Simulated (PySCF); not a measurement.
Members of one family of related compounds. Theory: PySCF 2.14.0, density-fitted response routines, TDDFT B3LYP/def2-SVPD, vertical, gas phase, core orbitals frozen in the response, def2 core potentials past Kr. Geometries: PBE0-D3(BJ)/def2-SVP; one conformer of each isolated species. Triplets are in the Tamm–Dancoff approximation. 'Strongest' means the level of largest summed f among the lowest 10 singlets; it needn't be the same kind of state in each. Atoms past krypton carry core potentials; spin–orbit coupling is left out.

Problem. Rank by computed LUMO energy, lowest first.
A. `C=[CH][Sn]([Br])([Br])[Br]` (Sn(vinyl)Br3)
B. `C=[CH][Sn]([N]=C=O)([N]=C=O)[N]=C=O` (Sn(vinyl)(NCO)3)
C. `C=[CH][Sn]([SiH3])([SiH3])[SiH3]` (Sn(vinyl)(SiH3)3)
D. `C=[CH][Sn]([O]C)([O]C)[O]C` (Sn(vinyl)(OMe)3)
E. `C=[CH][Sn]([I])([I])[I]` (Sn(vinyl)I3)
F. `C=[CH][Sn]([NH]C)([NH]C)[NH]C` (Sn(vinyl)(NHMe)3)

Solution. E (-3.18 eV), A (-2.84 eV), B (-1.92 eV), D (-1.26 eV), C (-0.91 eV), F (-0.61 eV).

```tsv
SMILES	LUMO (eV)	α (au)	S1 (eV)	f (strongest)	HOMO (eV)	T1 (eV)	S1 mainly
C=[CH][Sn]([I])([I])[I]	-3.18	182.1	3.31	0.04	-7.35	3.04	H→L (99%)
C=[CH][Sn]([Br])([Br])[Br]	-2.84	133.7	4.37	0.06	-8.18	4.07	H→L (99%)
C=[CH][Sn]([N]=C=O)([N]=C=O)[N]=C=O	-1.92	121.1	5.68	0.04	-8.56	4.39	H→L+1 (86%)
C=[CH][Sn]([O]C)([O]C)[O]C	-1.26	113.1	5.18	0.06	-7.38	4.34	H-2→L+1 (42%)
C=[CH][Sn]([SiH3])([SiH3])[SiH3]	-0.91	168.7	5.55	0.24	-7.03	4.17	H→L (83%)
C=[CH][Sn]([NH]C)([NH]C)[NH]C	-0.61	127.7	4.53	0.02	-5.92	4.33	H→L (98%)
```

H and L stand for HOMO and LUMO.

- `C=[CH][Sn]([I])([I])[I]`: Löwdin shares by element: HOMO iodine 100%; LUMO iodine 66%, tin 22%.
- `C=[CH][Sn]([Br])([Br])[Br]`: Löwdin shares by element: HOMO bromine 100%; LUMO bromine 61%, tin 23% (atoms not listed hold the other 16%).
- `C=[CH][Sn]([N]=C=O)([N]=C=O)[N]=C=O`: Löwdin shares by element: HOMO nitrogen 40% or more, oxygen 26% or more (atoms not listed hold the other 34%); LUMO carbon 67% or more, tin 11%, hydrogen 4% or more (atoms not listed hold the other 18%).
- `C=[CH][Sn]([O]C)([O]C)[O]C`: Löwdin shares by element: HOMO oxygen 64%, carbon 9% or more (atoms not listed hold the other 27%); LUMO carbon 68% or more, tin 10%, hydrogen 5% or more (atoms not listed hold the other 17%).
- `C=[CH][Sn]([SiH3])([SiH3])[SiH3]`: Löwdin shares by element: HOMO silicon 34% or more, tin 21%, carbon 13% or more (atoms not listed hold the other 32%); LUMO carbon 51%, tin 14%, silicon 6% or more (atoms not listed hold the other 29%).
- `C=[CH][Sn]([NH]C)([NH]C)[NH]C`: Löwdin shares by element: HOMO nitrogen 64% or more, carbon 13% or more (atoms not listed hold the other 23%); LUMO carbon 70% or more, tin 8%, hydrogen 5% or more (atoms not listed hold the other 17%).

Run times: 6 timed runs behind this (TDDFT B3LYP/def2-SVPD; inputs of 9 to 24 atoms) took 99 s to 27 min of wall time each (median 4.8 min), on one thread of Arm Neoverse V1 or Intel Xeon at 2.5 GHz. The hosts were shared, so the times are rough.
